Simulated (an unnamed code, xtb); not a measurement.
Species: SnF$_{4}$, charge 0, multiplicity 1. SMILES: [Sn]([F])([F])([F])[F]

Atoms: F1, Sn2, F3, F4, F5. Bonds: F1-Sn2, Sn2-F3, Sn2-F4, Sn2-F5.

Optimised bond lengths (Å) and angles (degrees) at several levels: GFN-FF with xtb; HF/def2-TZVP with the unnamed code; PBE/def2-TZVP with the unnamed code.

```json
[
 {"coordinate": "F1-Sn2", "GFN-FF": "1.904", "HF/def2-TZVP": "1.849", "PBE/def2-TZVP": "1.906"},
 {"coordinate": "Sn2-F3", "GFN-FF": "1.904", "HF/def2-TZVP": "1.849", "PBE/def2-TZVP": "1.906"},
 {"coordinate": "F1-Sn2-F3", "GFN-FF": "109.5", "HF/def2-TZVP": "109.5", "PBE/def2-TZVP": "109.5"}
]
```
